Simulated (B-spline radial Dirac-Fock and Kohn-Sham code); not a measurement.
# Isotope-shift constants of the inner levels of Fr⁺

System: Fr⁺, [Xe] 4f14 5d10 6s2 6p6.

Method: first-order field-shift and mass-shift constants from Dirac-Fock ground and hole states with a Fermi nucleus; the mass shift has no relativistic recoil terms. Computed with a radial finite-basis atomic code. A binding energy shifts by δE = F·δ⟨r²⟩ + (K_N + K_S)·δ(1/M); F is taken for a change of radius at fixed skin thickness and so holds the higher radial moments.

```tsv
level	F (meV/fm²)
K (1s)	-2619
L1 (2s)	-420.4
L2 (2p1/2)	-19.96
L3 (2p3/2)	15.36
M1 (3s)	-98.19
M2 (3p1/2)	-4.973
M3 (3p3/2)	4.618
M4 (3d3/2)	4.334
M5 (3d5/2)	4.061
```

The mass shift is not given and not included below: at this Z its relativistic corrections are large. It matters little for K lines but can be comparable with the field shift of L lines.

Field shifts alone in meV from A = 223 (mass 223.0197 u, rms radius 5.6951 fm); radii from Angeli and Marinova (2013).

| A | mass (u) | radius (fm) | Kα1 | Kα2 | Kβ1 | Lα1 |
| --- | --- | --- | --- | --- | --- | --- |
| 203 | 203.0009 | 5.556 | +4122.5 | +4067.2 | +4105.7 | -17.7 |
| 205 | 204.9986 | 5.5609 | +3979.0 | +3925.6 | +3962.7 | -17.1 |
| 207 | 206.9969 | 5.572 | +3653.5 | +3604.5 | +3638.6 | -15.7 |
| 208 | 207.9971 | 5.5729 | ? | ? | ? | ? |
| 211 | 210.9956 | 5.5882 | +3177.2 | +3134.6 | +3164.3 | -13.6 |
| 221 | 221.0143 | 5.679 | +482.4 | +475.9 | +480.4 | -2.1 |
| 222 | 222.0176 | 5.689 | +182.9 | +180.5 | +182.2 | -0.8 |
| 225 | 225.0256 | 5.7112 | -483.7 | -477.2 | -481.8 | +2.1 |
| 227 | 227.0319 | 5.7335 | -1156.0 | -1140.5 | -1151.3 | +5.0 |
| 228 | 228.0358 | 5.7399 | -1349.4 | -1331.3 | -1343.9 | +5.8 |

Question: What are the shifts for A = 208?

Answer: Kα1 +3627.0 meV; Kα2 +3578.4 meV; Kβ1 +3612.3 meV; Lα1 -15.6 meV.
